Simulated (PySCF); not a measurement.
Cm(69+) (curium, charge +69) across methods

[Ar] 3d9, 2D determinant. Computed with PySCF 2.14 in an uncontracted even-tempered set (16 s from 21 bohr⁻², ratio 2.5; 10 p from 28 bohr⁻², ratio 2.5; 7 d from 28 bohr⁻², ratio 2.5; 4 f from 110 bohr⁻², ratio 2.7; 3 g from 170 bohr⁻², ratio 2.7), with no relativity, point nucleus.

| method | E (hartree) | mean ε 3p β (eV) | mean ε 3d α (eV) | mean ε 3d β (eV) | Σ⟨r²⟩ (bohr²) | ⟨S²⟩ |
| --- | --- | --- | --- | --- | --- | --- |
| B97-3 | -23903.41 | -8882.4 | -8418.8 | -8409.4 | 0.4179 | 0.750 |
| LDA | -23891.82 | -8849.7 | -8389.9 | -8381.0 | 0.4182 | 0.750 |
| UHF | -23903.45658 | -8961.3 | -8489.2 | -8477.6 | 0.4178 | 0.750 |
| r2SCAN | -23904.51 | -8866.1 | -8400.8 | -8391.6 | 0.4179 | 0.750 |
| PBE | -23903.17 | -8852.2 | -8391.3 | -8382.8 | 0.4181 | 0.750 |
| PBE0 | -23903.64 | -8880.0 | -8416.3 | -8407.0 | 0.4180 | 0.750 |

Task: Estimate the same row for r2SCAN0.

Result: E (hartree) = -23904.65; mean ε 3p β (eV) = -8890.3; mean ε 3d α (eV) = -8423.4; mean ε 3d β (eV) = -8413.6; Σ⟨r²⟩ (bohr²) = 0.4179; ⟨S²⟩ = 0.750.

A non-relativistic calculation at this Z misses sizeable relativistic shifts. Spin-orbit coupling, absent here, splits the open shell strongly.
